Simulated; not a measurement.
The gradient vanishes at this geometry of [GeH4]+ (point group D4h).

```xyz
5

Ge     0.0000     0.0000     0.0000
H      1.5824     0.0000     0.0000
H      0.0000     1.5824     0.0000
H     -1.5824     0.0000     0.0000
H      0.0000    -1.5824     0.0000
```
Charge +1, spin multiplicity 2.

Problem. Minimum or saddle, according to frozen-core MP2/def2-TZVP, unrestricted as run?

Solution. Saddle of order 3, 1107i, 174i, 174i cm⁻¹. Harmonic wavenumbers (cm⁻¹): 1107i, 174i, 174i, 750, 1103, 1545, 1883, 1883, 2017. The lowest imaginary mode moves mainly H2, H3, H4, H5. Stepping along it and relaxing lowers the energy by 0.84 eV: the bonds are kept, in a shape that is four-coordinate with largest angles of 138° and 138° (that point against this one: sorted bond angles differing by up to 42°), and the point group is then D2d (minimum). Another start of this set ends 1.39 eV lower than the D2d minimum, but with different bonds: two Ge–H bonds are broken and an H–H bond is formed, giving a complex of GeH2+ with H2 (Cs, minimum). At the D2d minimum <S²> of the reference = 0.80.
